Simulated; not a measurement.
Loss of CH4: C3H5BF2 → C2HBF2 + CH4

Species: C3H5BF2 `C=CCB(F)F`, singlet; C2HBF2 `C#CB(F)F`, singlet; CH4 (methane) `C`, singlet. This is a balance of energies; it says nothing on the path, which may need atoms to shift.

Shapes, held fixed at every level: PBE0-D4/def2-TZVP. Flexible molecules stand in one conformer, not always the lowest. Programs: an electronic-structure code. The zero-point and thermal change to 298 K, harmonic and unscaled (PBE0-D4/def2-TZVP), is -11.7 kJ/mol.

| level | kind | ΔH(298 K) (kJ/mol) | less CCSD(T)/CBS estimate |
| --- | --- | --- | --- |
| HF/def2-TZVPP | Hartree–Fock | +90.1 | -15.1 |
| SPW92/def2-TZVPP | LDA | +158.4 | +53.2 |
| PBE-D4/def2-TZVPP | GGA | +119.6 | +14.4 |
| wB97M-V/def2-TZVPP | range-separated hybrid | +113.4 | +8.2 |
| MP2/def2-SVP | perturbation theory | +103.4 | -1.8 |
| MP2/def2-TZVPP | perturbation theory | +98.3 | -6.9 |
| CCSD/def2-SVP | coupled cluster or CI | +111.0 | +5.8 |
| CCSD(T)/CBS estimate | coupled cluster or CI | +105.2 | 0.0 |

The highest level, CCSD(T)/CBS estimate, gives ΔH(298 K) = +105.2 kJ/mol; the levels span +90.1 to +158.4. The column of differences is taken from that level and isn't an error. No measured value is set beside it here. The CBS estimate extrapolates MP2 from def2-TZVPP and def2-QZVPP and adds CCSD(T) − MP2 in the triple-zeta set, cores frozen.

Timing: 18 of the runs behind this (inputs of 5 to 11 atoms) needed 0.2 to 83 s of wall time each (median 1.3 s), on 2 to 4 threads of AMD EPYC 9R45 (where recorded). Among them: PBE-D4/def2-TZVPP single point (3 runs), 0.3 to 1.3 s each; PBE0-D4/def2-TZVP vibrational analysis (3 runs), 1.7 to 80 s each. This isn't a like-for-like benchmark. Some hosts were shared, and the program was a development build.
